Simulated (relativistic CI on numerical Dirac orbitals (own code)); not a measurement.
Method of calculation: Dirac-Coulomb-Breit CI, KLI orbitals optimised for each configuration, QED by a radiative potential, unscaled Slater integrals (own radial code, finite nucleus).

The strongest absorption lines from the ground level of an ion, among the configurations computed and to levels below about 326 eV (vacuum wavelength in nm, gf): 3.8075 (3.3), 3.8296 (0.00039), 3.8426 (0.00032), 3.8492 (0.00042), 3.8543 (0.00023), 3.8713 (0.00025), 3.8759 (0.00046), 3.9401 (0.00026).

**Question.** Which ion is it?
A. Pa XXXIII
B. Ra XXX
C. At XXVII
D. Pb XXIV

**Answer.** B. Ra XXX has 59 electrons and the ground level 4s2 4p6 4d10 4f13 2F°_7/2; the strongest line goes to 4s2 4p6 4d9 4f14 2D_5/2. The pattern of lines fixes the number of electrons, and along that sequence the line energies rise steadily with the charge (about as its square where n changes within one kind of shell, about linearly where n is kept but much faster in heavy ions where fine structure, which grows about as Z⁴, sets the gap, and irregularly where shells cross), which fixes Z. Configurations outside the model, such as inner-shell arrays, can give stronger lines. At this charge energies of transitions that change n are usually good to better than 1 %, and those within a shell (Δn = 0) to a few per cent.

LS names give the leading component of a level, which can be under half, so a name can repeat, a term be missing and a line seem to break the LS rules.

The run behind this took 3.1 s on one thread (processor not recorded).
